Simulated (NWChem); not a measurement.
Isomers of C$_{2}$H$_{4}$O$_{2}$Si, each optimised at PBE0/def2-SVP with NWChem, gas phase unless a solvent is named. Flexible species stand in one conformer each, which need not be the lowest. Pople sets run with spherical d functions. Relative energies count from the lowest isomer at each level and are electronic, without zero-point energy, on those geometries. Shieldings are non-relativistic GIAO values without spin-orbit effects.

A: O1C=CO[SiH2]1
B: O1C[SiH2]C1=O
C: O[Si@@H]1C=CO1

```tsv
quantity	A	B	C
relative energy, PBE/def2-TZVP (kcal/mol)	4.5	41.0	0.0
relative energy, TPSSh/def2-TZVP (kcal/mol)	1.3	42.2	0.0
relative energy, CAM-B3LYP/def2-TZVP (kcal/mol)	1.9	47.1	0.0
29Si shift against tetramethylsilane, B3LYP/6-31G* (ppm)	18.7	19.2	…
```

### Question
Some entries are withheld; supply them.

### Answer

- 29Si shift against tetramethylsilane, B3LYP/6-31G* (ppm), C: 4.0
